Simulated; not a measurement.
Values are calculated unless marked as measured or tabulated.
Species: Bk3+. Configuration: [Xe] 4f14 5d10 5f8 6s1 6p6 6d1 (not the ground configuration).

Code: a radial shooting solver on a logarithmic mesh with Libxc functionals. Model: scalar-relativistic Kohn-Sham, OLYP, spin-polarised, spherical densities, finite nucleus; open shells are filled with parallel spins first (spin-orbit coupling, left out, can overturn this in heavy ions); Fermi nuclear charge, rms radius 5.82 fm (estimated from 0.836 A^(1/3) + 0.57 fm).

Energy parts (Ry):
total: -64109.5648
kinetic: 77091.5292
electron-nucleus: -163617.5105
Hartree: 23475.3456
exchange-correlation: -1058.9292

Orbitals (lengths in bohr, moments of r in powers of bohr; <r^-3> diverges for s and p1/2):
[
 {"orbital": "1s up", "occ.": "1", "eigenvalue (Ry)": "-9707.549", "<1/r>": "135.2", "<r^-3>": "-"},
 {"orbital": "1s down", "occ.": "1", "eigenvalue (Ry)": "-9707.543", "<1/r>": "135.2", "<r^-3>": "-"},
 {"orbital": "2s up", "occ.": "1", "eigenvalue (Ry)": "-1855.772", "<1/r>": "31.93", "<r^-3>": "-"},
 {"orbital": "2s down", "occ.": "1", "eigenvalue (Ry)": "-1855.763", "<1/r>": "31.93", "<r^-3>": "-"},
 {"orbital": "2p up", "occ.": "3", "eigenvalue (Ry)": "-1512.919", "<1/r>": "25.86", "<r^-3>": "59680"},
 {"orbital": "2p down", "occ.": "3", "eigenvalue (Ry)": "-1512.911", "<1/r>": "25.86", "<r^-3>": "59680"},
 {"orbital": "3s up", "occ.": "1", "eigenvalue (Ry)": "-478.4771", "<1/r>": "11.71", "<r^-3>": "-"},
 {"orbital": "3s down", "occ.": "1", "eigenvalue (Ry)": "-478.4115", "<1/r>": "11.71", "<r^-3>": "-"},
 {"orbital": "3p up", "occ.": "3", "eigenvalue (Ry)": "-384.4440", "<1/r>": "10.02", "<r^-3>": "14780"},
 {"orbital": "3p down", "occ.": "3", "eigenvalue (Ry)": "-384.3749", "<1/r>": "10.02", "<r^-3>": "14790"},
 {"orbital": "3d up", "occ.": "5", "eigenvalue (Ry)": "-309.2751", "<1/r>": "9.239", "<r^-3>": "1563"},
 {"orbital": "3d down", "occ.": "5", "eigenvalue (Ry)": "-309.2188", "<1/r>": "9.240", "<r^-3>": "1563"},
 {"orbital": "4s up", "occ.": "1", "eigenvalue (Ry)": "-127.4526", "<1/r>": "5.131", "<r^-3>": "-"},
 {"orbital": "4s down", "occ.": "1", "eigenvalue (Ry)": "-127.4042", "<1/r>": "5.130", "<r^-3>": "-"},
 {"orbital": "4p up", "occ.": "3", "eigenvalue (Ry)": "-96.77584", "<1/r>": "4.450", "<r^-3>": "4003"},
 {"orbital": "4p down", "occ.": "3", "eigenvalue (Ry)": "-96.73178", "<1/r>": "4.450", "<r^-3>": "4002"},
 {"orbital": "4d up", "occ.": "5", "eigenvalue (Ry)": "-68.16801", "<1/r>": "4.019", "<r^-3>": "389.8"},
 {"orbital": "4d down", "occ.": "5", "eigenvalue (Ry)": "-68.11847", "<1/r>": "4.019", "<r^-3>": "389.8"},
 {"orbital": "4f up", "occ.": "7", "eigenvalue (Ry)": "-38.67860", "<1/r>": "3.681", "<r^-3>": "89.16"},
 {"orbital": "4f down", "occ.": "7", "eigenvalue (Ry)": "-38.60823", "<1/r>": "3.682", "<r^-3>": "89.17"},
 {"orbital": "5s up", "occ.": "1", "eigenvalue (Ry)": "-30.89683", "<1/r>": "2.355", "<r^-3>": "-"},
 {"orbital": "5s down", "occ.": "1", "eigenvalue (Ry)": "-30.69187", "<1/r>": "2.362", "<r^-3>": "-"},
 {"orbital": "5p up", "occ.": "3", "eigenvalue (Ry)": "-21.17268", "<1/r>": "2.014", "<r^-3>": "1004"},
 {"orbital": "5p down", "occ.": "3", "eigenvalue (Ry)": "-20.91584", "<1/r>": "2.022", "<r^-3>": "1013"},
 {"orbital": "5d up", "occ.": "5", "eigenvalue (Ry)": "-11.54758", "<1/r>": "1.688", "<r^-3>": "81.50"},
 {"orbital": "5d down", "occ.": "5", "eigenvalue (Ry)": "-11.23396", "<1/r>": "1.698", "<r^-3>": "82.68"},
 {"orbital": "6s up", "occ.": "1", "eigenvalue (Ry)": "-6.44848", "<1/r>": "1.022", "<r^-3>": "-"},
 {"orbital": "6s down", "occ.": "0", "eigenvalue (Ry)": "-6.08459", "<1/r>": "1.011", "<r^-3>": "-"},
 {"orbital": "6p up", "occ.": "3", "eigenvalue (Ry)": "-4.03178", "<1/r>": "0.8182", "<r^-3>": "174.7"},
 {"orbital": "6p down", "occ.": "3", "eigenvalue (Ry)": "-3.74847", "<1/r>": "0.7969", "<r^-3>": "162.7"},
 {"orbital": "5f up", "occ.": "7", "eigenvalue (Ry)": "-2.76454", "<1/r>": "1.169", "<r^-3>": "9.923"},
 {"orbital": "5f down", "occ.": "1", "eigenvalue (Ry)": "-2.41468", "<1/r>": "1.160", "<r^-3>": "9.852"},
 {"orbital": "6d up", "occ.": "1", "eigenvalue (Ry)": "-1.87344", "<1/r>": "0.5619", "<r^-3>": "8.603"},
 {"orbital": "6d down", "occ.": "0", "eigenvalue (Ry)": "-1.74164", "<1/r>": "0.5233", "<r^-3>": "7.023"}
]

The highest occupied level is 6d up at -25.489 eV. The configuration is held as typed, so some empty levels lie below it. The electron density at the nucleus is 1.055e+07 e/bohr^3 (large components only). The density falls to 0.001 e/bohr^3 at r = 3.62 bohr. Spin moment in Bohr magnetons: 8. The spin density at the nucleus is 2495 e/bohr^3 (1s 7, 2s -3, 3s -24, 4s 21, 5s -80, 6s 2573). Summed over all electrons, <r^2> = 52.10 bohr^2, which gives a Langevin (diamagnetic) susceptibility term of -41.3 x 10^-6 cm^3/mol.

Time and hardware: the run behind this took 0.27 s of wall time on one thread (processor not recorded).
